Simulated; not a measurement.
Calculated with an electronic-structure code (gas phase, PBE0-D4/def2-TZVP geometries, no zero-point term in ΔE). CCSD(T)/CBS adds triple-zeta CCSD(T) − MP2 to the extrapolated MP2 energy (def2 sets, frozen cores). Elements past krypton have def2 core potentials. For Ge, Te outer-core shells are correlated without core-valence functions, which leaves a few kJ/mol of doubt a bond. Scalar relativity is left out up to krypton. Each species was taken in one conformer, which may not be the lowest.

`[CH3][GeH2][TeH]` + `BNCS` → `BNC[TeH]` + `[CH3][GeH2][SH]`  (redistribution)

`[CH3][GeH2][TeH]`:

```xyz
9

C     0.419    1.164   -0.366
Ge   -0.450   -0.220    0.699
Te   -0.973   -2.288   -0.724
H     0.606    2.046    0.250
H    -0.219    1.440   -1.205
H     1.369    0.794   -0.752
H    -1.823    0.245    1.214
H     0.432   -0.629    1.894
H     0.638   -2.552   -1.010
```

`BNCS`:

Z-matrix (Å, degrees):
```
C
N 1 1.434
S 1 1.820 2 115.2
H 1 1.090 2 108.4 3 -117.6
H 1 1.091 2 111.6 3 123.5
B 2 1.387 1 126.2 3 112.2
H 2 1.009 1 114.0 3 -65.4
H 3 1.342 1 96.8 2 80.7
H 6 1.198 2 118.6 1 1.0
H 6 1.195 2 118.8 1 -179.5
```

`BNC[TeH]`:

Z-matrix (Å, degrees):
```
C
N 1 1.428
Te 1 2.173 2 114.4
H 1 1.092 2 112.5 3 117.8
H 1 1.087 2 109.7 3 -120.8
B 2 1.388 1 126.0 3 115.3
H 2 1.009 1 114.0 3 -61.9
H 3 1.657 1 92.5 2 -64.4
H 6 1.198 2 118.7 1 0.6
H 6 1.195 2 118.7 1 -179.6
```

`[CH3][GeH2][SH]`:

Cartesian coordinates in Å:
```
C -1.109 -0.012 0.846
Ge 0.582 -0.289 -0.076
S 0.557 1.119 -1.807
H -1.172 -0.670 1.713
H -1.940 -0.231 0.175
H -1.186 1.022 1.181
H 0.719 -1.733 -0.594
H 1.784 0.036 0.830
H 1.766 0.759 -2.268
```

```tsv
level	ΔE (kJ/mol)
MP2/CBS(def2)	6.1
CCSD/CBS(def2)	7.3
```

**Question.** What does CCSD(T)/CBS give? (Estimate.)

**Answer.** The program gave: +5.8 kJ/mol. The listed levels differ from it by 0.3, 1.5 kJ/mol.

Largest T1 diagnostic among the species: 0.013.

In def2-TZVPP, CCSD(T) changes the Hartree–Fock value by −9.5 kJ/mol (the triples alone add −1.5 kJ/mol) and MP2 changes it by −9.1 kJ/mol.

CCSD(T)/CBS has its own doubt, a few kJ/mol and more with outer-core shells, so smaller differences from it don't rank the levels.

Wall-clock times of runs on species here (9 to 10 atoms): PBE0-D4/def2-TZVPP single point (4 runs), 2.6 to 4.1 s each on 2 to 4 threads; PBE0-D4/def2-TZVP relaxation (4 runs), 17 to 46 s each on 2 to 4 threads; CCSD(T)/def2-TZVPP single point (4 runs), 5.5 s to 2.5 min each on 2 to 4 threads, plus one NVIDIA H100 GPU for one of the runs; PBE0-D4/def2-TZVP vibrational analysis (3 runs), 91 s to 2.9 min each on 2 to 4 threads. They ran on various AMD EPYC, Arm Neoverse and Intel Xeon processors (where recorded). Some hosts and some GPUs were shared, so the times are rough. The program was a development build.
